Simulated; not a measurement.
`C[CH](C)[GaH][CH](C)C` + `[OH][Ge][F]` → `CC(C)[O][Ge][F]` + `C[CH](C)[GaH2]`  (substitution at a C–Ga bond)

Program: an electronic-structure code. Geometries: PBE0-D4/def2-TZVP. ΔE: electronic, gas phase. CCSD(T)/CBS is the MP2 limit (def2-TZVPP, def2-QZVPP) plus CCSD(T) − MP2 in def2-TZVPP, frozen cores. Functionals use def2-TZVPP. For Ga, Ge outer-core shells are correlated without core-valence functions, which leaves a few kJ/mol of doubt a bond. Scalar relativity is left out up to krypton. Each species was taken in one conformer, which may not be the lowest.

CCSD(T)/CBS gives +0.50 eV.

Problem. Another level gave +0.44 eV. Which?
A. ωB97X-V/def2-TZVPP
B. MP2/def2-TZVPP
C. PBE0-D4/def2-TZVPP
D. HF/def2-TZVPP

Solution. C. PBE0-D4 0.44, HF/def2-TZVPP 0.25, ωB97X-V 0.36, MP2/def2-TZVPP 0.55 eV.

Largest T1 diagnostic among the species: 0.015.

In def2-TZVPP, CCSD(T) changes the Hartree–Fock value by +0.21 eV (the triples alone add +0.01 eV) and MP2 changes it by +0.30 eV.

CCSD(T)/CBS has its own doubt, a few kJ/mol and more with outer-core shells, so smaller differences from it don't rank the levels.

Wall times of runs on species here: PBE0-D4/def2-TZVP vibrational analysis (2 runs), 16 s to 2.5 min each. They ran on 2 to 4 threads of Arm Neoverse V2 (where recorded). Some shared hosts; development build.
